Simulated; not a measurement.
Geometry optimisation, UKS PBE0-D4/def2-SVP.

Input file:

```yaml
crystal:
  periodic: [false, false, false]
  atoms:
    - { symbol: Ga, position_ang: [-0.025178, -0.175625, -0.116908] }
    - { symbol: H, position_ang: [0.309585, -0.23351, 1.421527] }
    - { symbol: O, position_ang: [1.372476, -0.42036, -1.203366] }
    - { symbol: H, position_ang: [2.221438, -0.534244, -0.764157] }
    - { symbol: C, position_ang: [-1.7651, 0.042964, -0.970016] }
    - { symbol: H, position_ang: [-2.367545, -0.866277, -0.816121] }
    - { symbol: H, position_ang: [-2.32319, 0.890192, -0.546296] }
    - { symbol: H, position_ang: [-1.632609, 0.194548, -2.050476] }
    - { symbol: Cl, position_ang: [-0.211077, 0.150413, 3.895214] }
magnetization:
  spin_polarized: true
  initial_magnetization: 1
basis:
  gaussian: { orbitals: def2-SVP }
hamiltonian:
  xc: pbe0
  dispersion: d4
relax:
  f_tol: 0.03
  max_steps: 50
output:
  orbitals: {}
```

Command:

```bash
$ dft run input.yaml --threads 4 --pin off --max-ram 5120MiB --backend cpu --events-out ev --progress --plain --runs-dir out
```

**Question.** Where does it end, and by what steps?

**Answer.** It did not converge within its limit. The force dipped under the threshold on the way, but the program's further checks kept it going. After 49 steps the energy has fallen by 0.940 eV; Cl9 moved furthest, 1.67 Å. Parted: Ga1–H2 (1.58 → 3.33 Å). Joined: H2–Cl9 (2.56 → 1.30 Å).

```json
{"step": "0", "energy less start (eV)": "0.0000", "largest force component (eV/Å)": "0.523", "accepted": "yes"}
{"step": "2", "energy less start (eV)": "-0.1927", "largest force component (eV/Å)": "0.724", "accepted": "yes"}
{"step": "4", "energy less start (eV)": "-0.5065", "largest force component (eV/Å)": "1.033", "accepted": "yes"}
{"step": "6", "energy less start (eV)": "-0.8112", "largest force component (eV/Å)": "0.357", "accepted": "yes"}
{"step": "8", "energy less start (eV)": "-0.8605", "largest force component (eV/Å)": "0.280", "accepted": "yes"}
{"step": "10", "energy less start (eV)": "-0.9079", "largest force component (eV/Å)": "0.134", "accepted": "yes"}
{"step": "12", "energy less start (eV)": "-0.9110", "largest force component (eV/Å)": "0.034", "accepted": "yes"}
{"step": "14", "energy less start (eV)": "-0.9089", "largest force component (eV/Å)": "0.347", "accepted": "no"}
{"step": "16", "energy less start (eV)": "-0.9124", "largest force component (eV/Å)": "0.089", "accepted": "yes"}
{"step": "18", "energy less start (eV)": "-0.9135", "largest force component (eV/Å)": "0.045", "accepted": "yes"}
{"step": "20", "energy less start (eV)": "-0.9145", "largest force component (eV/Å)": "0.032", "accepted": "yes"}
{"step": "22", "energy less start (eV)": "-0.9149", "largest force component (eV/Å)": "0.065", "accepted": "yes"}
{"step": "24", "energy less start (eV)": "-0.9155", "largest force component (eV/Å)": "0.070", "accepted": "yes"}
{"step": "26", "energy less start (eV)": "-0.9168", "largest force component (eV/Å)": "0.037", "accepted": "yes"}
{"step": "28", "energy less start (eV)": "-0.9169", "largest force component (eV/Å)": "0.028", "accepted": "yes"}
{"step": "30", "energy less start (eV)": "-0.9179", "largest force component (eV/Å)": "0.057", "accepted": "yes"}
{"step": "32", "energy less start (eV)": "-0.9185", "largest force component (eV/Å)": "0.136", "accepted": "yes"}
{"step": "34", "energy less start (eV)": "-0.9194", "largest force component (eV/Å)": "0.057", "accepted": "yes"}
{"step": "36", "energy less start (eV)": "-0.9196", "largest force component (eV/Å)": "0.047", "accepted": "yes"}
{"step": "38", "energy less start (eV)": "-0.9042", "largest force component (eV/Å)": "1.039", "accepted": "no"}
{"step": "40", "energy less start (eV)": "-0.9223", "largest force component (eV/Å)": "0.172", "accepted": "yes"}
{"step": "42", "energy less start (eV)": "-0.9275", "largest force component (eV/Å)": "0.060", "accepted": "yes"}
{"step": "44", "energy less start (eV)": "-0.9321", "largest force component (eV/Å)": "0.056", "accepted": "yes"}
{"step": "46", "energy less start (eV)": "-0.9341", "largest force component (eV/Å)": "0.034", "accepted": "yes"}
{"step": "48", "energy less start (eV)": "-0.9382", "largest force component (eV/Å)": "0.073", "accepted": "yes"}
{"step": "49", "energy less start (eV)": "-0.9396", "largest force component (eV/Å)": "0.200", "accepted": "yes"}
```

```xyz
9
Properties=species:S:1:pos:R:3
Ga -0.035 -0.869 -0.372
H -0.097 -0.479 2.937
O 1.401 -0.102 -1.159
H 2.249 -0.508 -0.940
C -1.762 -0.032 -0.913
H -2.441 -0.782 -1.344
H -2.239 0.417 -0.029
H -1.542 0.748 -1.657
Cl 0.045 0.655 2.327
```

The run took 97 s on 4 threads of Arm Neoverse V2 (shared host), peak memory 0.37 GiB.
